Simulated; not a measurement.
Reaction (substitution at a C–S bond): `CC(F)S[SiH3]` + `C#CO` → `C#COC(C)F` + `[SiH3]S`

Isolated molecules relaxed with PBE0-D4/def2-TZVP; ΔE leaves out vibrations. CCSD(T)/CBS adds triple-zeta CCSD(T) − MP2 to the extrapolated MP2 energy (def2 sets, frozen cores). This one scheme is used for every species. Functionals use def2-TZVPP. B3LYP here is the variant with VWN-RPA as its local correlation; programs differ in this. Each species was taken in one conformer, which may not be the lowest.

`CC(F)S[SiH3]`:

Z-matrix (Å, degrees):
```
C
C 1 1.504
H 1 1.090 2 110.0
H 1 1.091 2 111.0 3 -120.2
H 1 1.093 2 109.5 3 119.7
F 2 1.381 1 109.1 3 -176.6
S 2 1.823 1 114.5 3 59.1
H 2 1.094 1 111.3 3 -58.5
Si 7 2.137 2 101.9 1 72.0
H 9 1.486 7 112.3 2 -56.9
H 9 1.483 7 103.4 2 -175.1
H 9 1.482 7 112.1 2 66.3
```

`C#CO`:

Cartesian coordinates in Å:
```
C 1.056 0.061 0.345
C -0.022 -0.059 -0.163
O -1.157 -0.217 -0.779
H 2.009 0.171 0.801
H -1.887 0.044 -0.204
```

`C#COC(C)F`:

Cartesian coordinates in Å:
```
C 1.729 1.621 1.016
C 1.225 0.538 0.912
O 0.699 -0.639 0.803
C -0.652 -0.648 0.324
C -0.704 -0.456 -1.160
F -1.119 -1.871 0.666
H 2.190 2.572 1.126
H -1.213 0.108 0.884
H -1.741 -0.483 -1.498
H -0.142 -1.251 -1.651
H -0.271 0.510 -1.423
```

`[SiH3]S`:

Z-matrix (Å, degrees):
```
Si
S 1 2.137
H 1 1.485 2 111.6
H 1 1.485 2 111.6 3 -122.0
H 1 1.482 2 104.8 3 119.0
H 2 1.344 1 94.7 3 60.9
```

Is it downhill or uphill in electronic energy at CCSD(T)/CBS, and by how much? (An estimate is asked.)

The program gave: Nearly level: ΔE = -0.02 eV.

What do these levels give: PBE0-D4, ωB97X-V, ωB97M-V, B3LYP, SCS-MP2/def2-QZVPP, CCSD/CBS(def2)? (Best estimate.)

Computed: PBE0-D4 -0.01, ωB97X-V -0.07, ωB97M-V -0.04, B3LYP -0.10, SCS-MP2/def2-QZVPP -0.04, CCSD/CBS(def2) -0.04 eV.

Largest T1 diagnostic among the species: 0.013.

The D4 term adds +0.07 eV with B3LYP and +0.04 eV with PBE0; it sums over pairs of atoms, weighted by their polarisabilities, and B3LYP, whose exchange is more repulsive, gets the larger term. In def2-TZVPP, CCSD(T) changes the Hartree–Fock value by +0.17 eV (the triples alone add +0.02 eV) and MP2 changes it by +0.21 eV.

Wall times of runs on species here (5 to 12 atoms): PBE0-D4/def2-TZVPP single point (4 runs), 0.45 to 4.4 s each; wB97X-V/def2-TZVPP single point (4 runs), 1.1 to 11 s each; wB97M-V/def2-TZVPP single point (4 runs), 1.7 to 17 s each; PBE0-D4/def2-TZVP vibrational analysis (2 runs), 10 to 28 s each; MP2/def2-QZVPP single point (3 runs), 5.5 to 35 s each; CCSD(T)/def2-TZVPP single point (4 runs), 2.7 s to 4.6 min each. They ran on 2 to 4 threads of Arm Neoverse V1 or Arm Neoverse V2 (where recorded). Some hosts were shared, and the program was a development build.
